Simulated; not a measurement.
The numbers below are computed, except where a source is named.
Species: Bh96+. Configuration: [Ne] 3s1. Level of theory: scalar-relativistic Kohn-Sham, PBE, spin-polarised, spherical densities, finite nucleus; open shells are filled with parallel spins first (spin-orbit coupling, left out, can overturn this in heavy ions); Fermi nuclear charge, rms radius 5.97 fm (estimated from 0.836 A^(1/3) + 0.57 fm) (a radial shooting solver on a logarithmic mesh with Libxc functionals).

Unscreened Slater integrals over Kohn-Sham orbitals (cm^-1). They are taken over the spin-up orbitals. Empty in this configuration: 3p.

| integral | value |
|---|---|
| F0(3s,3s) | 1806800 |
| F0(3s,2p) | 2343400 |
| G1(3s,2p) | 262310 |
| F0(3s,2s) | 2340000 |
| G0(3s,2s) | 214350 |
| F0(3s,1s) | 2812600 |
| G0(3s,1s) | 174440 |
| F0(3s,3p) | 1766500 |
| G1(3s,3p) | 1141800 |
| F0(2p,2p) | 4611900 |
| F2(2p,2p) | 2152000 |
| F0(2p,2s) | 4519100 |
| G1(2p,2s) | 2674500 |
| F0(2p,1s) | 6368100 |
| G1(2p,1s) | 1147200 |
| F0(2p,3p) | 2298800 |
| F2(2p,3p) | 604470 |
| G0(2p,3p) | 249340 |
| G2(2p,3p) | 276150 |
| F0(2s,2s) | 4499600 |
| F0(2s,1s) | 6532900 |
| G0(2s,1s) | 759300 |
| F0(2s,3p) | 2277900 |
| G1(2s,3p) | 207600 |
| F0(1s,1s) | 2.0052e+07 |
| F0(1s,3p) | 2722200 |
| G1(1s,3p) | 309000 |
| F0(3p,3p) | 1733600 |
| F2(3p,3p) | 855060 |

The run behind this took 0.08 s of wall time on one thread (processor not recorded).
